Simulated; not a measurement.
The numbers below are computed, except where a source is named.
Problem. Isoelectronic series with 41 electrons, each ion in its NIST ground configuration. Level of theory: scalar-relativistic Kohn-Sham, r2SCAN, spin-polarised, spherical densities, finite nucleus; open shells are filled with parallel spins first (spin-orbit coupling, left out, can overturn this in heavy ions); meta-GGA in the generalised Kohn-Sham scheme; Fermi nuclear charge, rms radius of each element as measured or else 0.836 A^(1/3) + 0.57 fm (a radial shooting solver on a logarithmic mesh with Libxc functionals). Total energies (hartree) and mean radii <r> (bohr):

ion    configuration  E (hartree)   4d up  4p down
Nb      [Kr] 4d4 5s1  -3820.26901   2.167    1.294
Pd5+        [Kr] 4d5  -5040.19472   1.194   0.9992
Sb10+       [Kr] 4d5  -6450.66345  0.8849   0.8062
Ba15+       [Kr] 4d5   -8055.8736  0.7142   0.6766
Dy25+       [Kr] 4d5  -11874.8759  0.5216   0.5126
Lu30+       [Kr] 4d5  -14104.1116  0.4607   0.4570
Os35+       [Kr] 4d5  -16559.3602  0.4127   0.4119
Tl40+       [Kr] 4d5  -19252.4593  0.3738   0.3746
Rn45+       [Kr] 4d5  -22197.2952  0.3416   0.3432
Pa50+       [Kr] 4d5  -25411.8265  0.3144   0.3163
Cm55+       [Kr] 4d5  -28916.1249  0.2911   0.2930
Md60+       [Kr] 4d5  -32736.5324  0.2710   0.2726
Sg65+       [Kr] 4d5  -36905.1533  0.2534   0.2545

Estimate the row of Pm20+ ([Kr] 4d5).

Solution. E (hartree) -9861.6139; 4d up 0.6021; 4p down 0.5833.

Cost: 14 timed runs behind this needed 0.2 to 0.26 s of wall time each (median 0.21 s), on one thread (processor not recorded).
